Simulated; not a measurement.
Input (CCSD(T)/def2-SVPD):

Input:
```yaml
crystal:
  periodic: [false, false, false]
  atoms:
    - {symbol: Sc, position_ang: [-0.70649923, 0.09637345, 0.16967605]}
    - {symbol: Cl, position_ang: [0.31674620, 1.28546962, -1.36681579]}
    - {symbol: Cl, position_ang: [0.55598815, -1.40451918, 1.15721597]}
basis:
  gaussian:
    orbitals: def2-SVPD
total_charge: 1
magnetization: {spin_polarized: false}
correlation: {method: ccsd_t, electrons: outside_noble_gas}
output: {forces: true}
```

End of the output:

```
mean field: 0.33 GiB planned
mean field evaluation 1: about -45663.4210 eV, gradient 3.9e1 eV
mean field evaluation 2: about -45663.4753 eV, gradient 3.9e1 eV
mean field evaluation 4: about -45668.5843 eV, gradient 2.4e0 eV
mean field evaluation 8: about -45668.6402 eV, gradient 2.2e-1 eV
mean field evaluation 16: about -45663.4207 eV, gradient 3.9e1 eV
mean field -45668.64079957 eV, -1678.2915940676 hartree, gradient 1.9e-6 eV, S^2 0.000000; 0 other end points of the search recorded, 0 dependent functions left out
19 core orbitals not correlated
reference -45668.64079957 eV, -1678.2915940676 hartree; 8, 8 occupied and 61, 61 virtual orbitals, 860 factors
densities: 0.27 GiB planned
second order -9.24921054 eV of doubles, -0.00000000 eV of singles
coupled cluster: 0.20 GiB planned
cycle   1  -9.46086141 eV  change   -2.1e-1 eV  update   1.2e-1
cycle   2  -9.71301612 eV  change   -2.5e-1 eV  update   5.4e-2
cycle   3  -9.78279923 eV  change   -7.0e-2 eV  update   2.6e-2
cycle   4  -9.77946434 eV  change    3.3e-3 eV  update   5.6e-3
cycle   5  -9.77549922 eV  change    4.0e-3 eV  update   2.2e-3
cycle   6  -9.77523093 eV  change    2.7e-4 eV  update   7.7e-4
cycle   7  -9.77549214 eV  change   -2.6e-4 eV  update   3.1e-4
cycle   8  -9.77562167 eV  change   -1.3e-4 eV  update   1.2e-4
cycle   9  -9.77561211 eV  change    9.6e-6 eV  update   4.2e-5
cycle  10  -9.77559805 eV  change    1.4e-5 eV  update   1.4e-5
cycle  11  -9.77559787 eV  change    1.8e-7 eV  update   5.5e-6
perturbative correction -0.44960175 eV, -0.0165225594 hartree
the calculation of the forces begins
Total energy: -45678.86599918 eV, -1678.6673632226 hartree
Atom 0 at    -0.706499     0.096373     0.169676 Å, force    -0.558373     0.076168     0.134101 eV/Å
Atom 1 at     0.316746     1.285470    -1.366816 Å, force     0.245717     0.338244    -0.420162 eV/Å
Atom 2 at     0.555988    -1.404519     1.157216 Å, force     0.312656    -0.414412     0.286060 eV/Å
Dipole moment:    -1.352137     0.184445     0.324735 e Å
```
